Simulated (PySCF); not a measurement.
**What each rung costs, and what it gives**

Saddle point of CH6AlFS, singlet (CH₄AlF ([CH3][AlH][F]) + H₂S → CH₄AlFS ([CH3][Al]([F])[SH]) + H₂; bonds formed: H2–H5; dative contacts that become bonds: Al1–S6; bonds broken: Al1–H2, H5–S6), PBE0-D4/def2-TZVP structure:

| atom | x (Å) | y (Å) | z (Å) |
| --- | --- | --- | --- |
| Al1 | -0.0650 | -0.4073 | 0.3528 |
| H2 | -1.3903 | -1.0447 | -0.4993 |
| C3 | 1.5087 | -0.0482 | -0.7138 |
| F4 | -0.0423 | -1.0592 | 1.8767 |
| H5 | -1.7829 | 0.0487 | -0.2380 |
| S6 | -1.5872 | 1.4582 | 0.4390 |
| H7 | 1.2461 | 0.4241 | -1.6642 |
| H8 | 2.0535 | -0.9689 | -0.9396 |
| H9 | 2.1925 | 0.6204 | -0.1839 |
| H10 | -2.1330 | 0.9768 | 1.5702 |

Barriers are electronic and count from the start structure reached by relaxing down the imaginary mode.

PySCF 2.14 with density fitting (its default auxiliary sets; JK sets also for MP2 and CCSD(T)); basis: as named in each row; cores frozen in the correlated methods. B3LYP uses VWN-RPA correlation. Extrapolation: Hartree–Fock as exp(−7.88 √X), correlation as X^−2.97.

Times are rough, for one single point on 4 threads of a shared host (Intel Xeon).

The estimate by CCSD(T) at an estimated basis limit (MP2 extrapolated from triple and quadruple zeta, plus CCSD(T) − MP2 in triple zeta) is 0.667 eV.

```
   method       basis  time (s)  barrier (eV)  method less estimate
       HF      STO-3G         2         2.067                 1.399
 B3LYP-D4       6-31G         8         0.828                 0.160
  PBE0-D4    def2-SVP        11         0.497                -0.170
      MP2  def2-QZVPP        11         0.630                -0.038
   PBE-D4    def2-SVP        12         0.343                -0.324
    SPW92  def2-TZVPP        21         0.219                -0.448
 BHLYP-D4  def2-TZVPP        23         0.778                 0.111
  PBE0-D4  def2-TZVPP        24         0.505                -0.162
 B3LYP-D4  def2-TZVPP        24         0.607                -0.060
   PBE-D4  def2-TZVPP        32         0.372                -0.296
r2SCAN-D4  def2-TZVPP        51         0.425                -0.242
  CCSD(T)    def2-SVP       120         0.791                 0.124
  wB97M-V  def2-TZVPP       520         0.692                 0.024
  CCSD(T)  def2-TZVPP       880         0.715                 0.048
```

All methods are single points on the PBE0-D4 structures.

The T1 diagnostic stays at or below 0.012.

Exchanges of this kind with a chalcogen hydride build sulfide and selenide films.

Labels in which every atom is bracketed show which atoms are joined, not bond orders.
